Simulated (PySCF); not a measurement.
NICS in rings of unrelated molecules.

NICS = −σ at a ghost point: NICS(0) at the centroid of the ring atoms, NICS(1) 1 Å to either side along the normal of their mean plane, zz for the tensor component along that normal. Level: GIAO PBE0/pcSseg-1 (PySCF, non-relativistic, gas phase) on the GFN2-xTB geometries, one conformer each. Atom numbers follow the mapped SMILES.

Question: Order these rings by mean NICS(1)zz, lowest (most negative) first (ppm).
A. ring C3–C4–P5–C6–C8 in `[CH3:1][CH2:2][c:3]1[cH:4][p-:5][c:6]([CH3:7])[cH:8]1` (charge -1)
B. ring C2–C3–C4–C5–C6–N7 in `[SiH3:1][c:2]1[cH:3][cH:4][cH:5][cH:6][n:7]1`
C. ring C2–C3–C4–C5–C6–C8 in `[F:1][C@@H:2]1[CH2:3][CH:4]=[CH:5][C:6](=[S:7])[CH2:8]1`
D. ring C3–C9–C10 in `[CH3:1][O:2][C@@:3]12[CH2:4][CH:5]=[C:6]([C:7]#[N:8])[C@@H:9]1[CH2:10]2`
E. ring N4–C5–C6–C7–N9 in `[CH3:1][SiH:2]([CH3:3])[n:4]1[cH:5][cH:6][c:7]([SiH3:8])[n:9]1`
F. ring C3–C4–C5 in `[CH3:1][PH:2][CH:3]1[CH2:4][CH2:5]1`
G. ring C3–C4–C5–C6–C8–C9 in `[CH3:1][CH2:2][C@@H:3]1[CH2:4][CH2:5][C:6](=[O:7])[CH:8]=[C:9]1[O-:10]` (charge -1)

Answer: E (-31.7), B (-28.4), A (-27.0), F (-23.5), D (-18.5), G (0.2), C (1.4).

```json
{"SMILES": "C[SiH](C)n1ccc([SiH3])n1", "ring": "5-membered ring with 2 N; formal bonds all aromatic", "NICS(0)": "-12.2", "NICS(1)": "-12.3", "NICS(1)zz": "-31.7", "HOMA": "0.89", "rms pucker (Å)": "0.00", "ring atoms with four or more neighbours": "0"}
{"SMILES": "[SiH3]c1ccccn1", "ring": "6-membered ring with N; formal bonds all aromatic", "NICS(0)": "-6.6", "NICS(1)": "-11.1", "NICS(1)zz": "-28.4", "HOMA": "0.99", "rms pucker (Å)": "0.00", "ring atoms with four or more neighbours": "0"}
{"SMILES": "CCc1c[p-]c(C)c1", "ring": "5-membered ring with P; formal bonds all aromatic", "NICS(0)": "-11.8", "NICS(1)": "-10.4", "NICS(1)zz": "-27.0", "HOMA": "0.85", "rms pucker (Å)": "0.00", "ring atoms with four or more neighbours": "0"}
{"SMILES": "CPC1CC1", "ring": "3-membered carbocycle; formal bonds all single", "NICS(0)": "-44.6", "NICS(1)": "-8.7", "NICS(1)zz": "-23.5", "HOMA": "–", "rms pucker (Å)": "0.00", "ring atoms with four or more neighbours": "3"}
{"SMILES": "CO[C@@]12CC=C(C#N)[C@@H]1C2", "ring": "3-membered carbocycle; formal bonds all single", "NICS(0)": "-39.6", "NICS(1)": "-7.7", "NICS(1)zz": "-18.5", "HOMA": "–", "rms pucker (Å)": "0.00", "ring atoms with four or more neighbours": "3"}
{"SMILES": "CC[C@@H]1CCC(=O)C=C1[O-]", "ring": "6-membered carbocycle; formal bonds 1 double, 5 single", "NICS(0)": "0.2", "NICS(1)": "-1.9", "NICS(1)zz": "0.2", "HOMA": "–", "rms pucker (Å)": "0.19", "ring atoms with four or more neighbours": "3"}
{"SMILES": "F[C@@H]1CC=CC(=S)C1", "ring": "6-membered carbocycle; formal bonds 1 double, 5 single", "NICS(0)": "2.1", "NICS(1)": "-1.9", "NICS(1)zz": "1.4", "HOMA": "–", "rms pucker (Å)": "0.19", "ring atoms with four or more neighbours": "3"}
```

NICS(0) gives another order. The isotropic NICS(1) ties some rings at the printed digit and otherwise keeps the order. HOMA uses Krygowski's 1993 parameters; it is left out where a ring has a four-coordinate atom, a triple bond, no multiple bond or a kind of bond without parameters. NICS(1) and NICS(1)zz are means over the two faces.

Run times: 7 timed runs behind this (PBE0/pcSseg-1 NMR shielding; inputs of 14 to 21 atoms) needed 24 to 50 s of wall time each (median 40 s), on one thread of various Arm Neoverse and Intel Xeon processors (where recorded). Some machines were shared with other jobs, which can slow a run.
